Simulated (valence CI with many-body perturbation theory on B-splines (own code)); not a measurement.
Energy levels of Cf25+

Method: valence CI with perturbative core correlation (CI+MBPT): five valence electrons over a frozen Dirac-Fock core [Xe] 4f14, radial functions for each j: 7 s, 7 p, 8 d, 6 f, 4 g, 1 h, with the one-electron correlation potential Σ1, the two-electron term Σ2, the three-electron term Σ3, Breit, model QED; selected CI, second order for the rest, scaled by the run's own slope (own B-spline code, finite nucleus).

No measured spectrum was set against this ion. As an estimate, terms of the open shell hold to 2 to 4 % of their energy, and close levels can change places. Among the levels kept, up to 500 cm⁻¹ of a level comes from second order outside the variational space, and about a tenth of that is noise between levels of different J, which matters for small intervals. Excitations out of the core, of the other parity, are not computed and may begin above about 92 eV (a cautious bound); beyond it only levels of the ground parity were kept, without lifetimes.

Levels 46 to 59 of 59, with energies above the lowest level, (5d3/2^4 5d5/2) J=5/2. "Leading %" is the weight of the configuration and term that name the level; weights of strongly mixed levels are sums over their largest components and can fall short. In the jj column 3d3/2^4 stands for four electrons in 3d with j = 3/2.

```
No.  Configuration  Term     J  E (eV)  Leading %                 Leading jj      g
 46          5d⁴6s    ²F   5/2  169.25         30    5d3/2^3 5d5/2 6s (96 %)  0.978
 47          5d⁴6s    ⁶D   5/2  179.65         48  5d3/2^2 5d5/2^2 6s (92 %)  1.438
 48          5d⁴6s    ⁶D   1/2  180.06         43  5d3/2^2 5d5/2^2 6s (96 %)  2.246
 49          5d⁴6s    ⁶D   9/2  180.39         35  5d3/2^2 5d5/2^2 6s (96 %)  1.243
 50          5d⁴6s    ⁶D   7/2  180.50         46  5d3/2^2 5d5/2^2 6s (92 %)  1.286
 51          5d⁴6s    ⁴D   3/2  181.09         37  5d3/2^2 5d5/2^2 6s (96 %)  1.113
 52          5d⁴6s    ⁴H  11/2  181.98         59  5d3/2^2 5d5/2^2 6s (99 %)  1.166
 53          5d⁴6s    ⁴H   7/2  182.00         34  5d3/2^2 5d5/2^2 6s (98 %)  1.062
 54          5d⁴6s    ⁴D   5/2  182.19         49  5d3/2^2 5d5/2^2 6s (97 %)  1.058
 55          5d⁴6s    ²I  13/2  183.09         50  5d3/2^2 5d5/2^2 6s (98 %)  1.151
 56          5d⁴6s    ⁴D   3/2  183.19         42  5d3/2^2 5d5/2^2 6s (96 %)  1.412
 57          5d⁴6s    ²H   9/2  183.21         40  5d3/2^2 5d5/2^2 6s (98 %)  1.016
 58          5d⁴6s    ⁴D   1/2  183.77         62  5d3/2^2 5d5/2^2 6s (97 %)  0.471
 59          5d⁴6s    ⁴F   5/2  184.02         44  5d3/2^2 5d5/2^2 6s (97 %)  1.139
```

Timing: the calculation behind this took 28 min (wall time) on one thread of Intel Xeon at 2.3 GHz. The host was shared with other jobs.
